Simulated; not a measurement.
The numbers below are computed, except where a source is named.
Problem. Mean orbital radii <r> (bohr) of neutral radium, [Rn] 7s2, of relativity; Dirac values are averaged over j with weights 2j + 1. Spin-unpolarised spherical Kohn-Sham, PBE, point nucleus unless stated (finite: rms radius 5.7211 fm), a radial shooting solver on a logarithmic mesh with Libxc functionals. A level marked "c x" has the speed of light scaled by that factor.

| shell | non-rel. |
|---|---|
| 4s | 0.3880 |
| 4p | 0.3885 |
| 4d | 0.3874 |
| 4f | 0.3806 |
| 5s | 0.8206 |
| 5p | 0.8626 |
| 5d | 0.9847 |
| 6s | 1.880 |
| 6p | 2.143 |
| 7s | 5.225 |
| 6d (empty) | 3.598 |
| 7p (empty) | 6.680 |

Give the values at the level "Dirac, c x 1.5".

Solution. 
shell       Dirac, c x 1.5  change of magnitude (%)
4s                  0.3695                    -4.78
4p                  0.3792                    -2.41
4d                  0.3859                    -0.38
4f                  0.3836                    +0.80
5s                  0.7840                    -4.47
5p                  0.8454                    -1.99
5d                  0.9894                    +0.47
6s                   1.798                    -4.38
6p                   2.119                    -1.12
7s                   5.037                    -3.59
6d (empty)           3.856                    +7.18
7p (empty)           6.740                    +0.89

Time and hardware: of two timed runs behind this, the shorter needed 0.19 s of wall time and the longer 0.27 s, on one thread (processor not recorded).
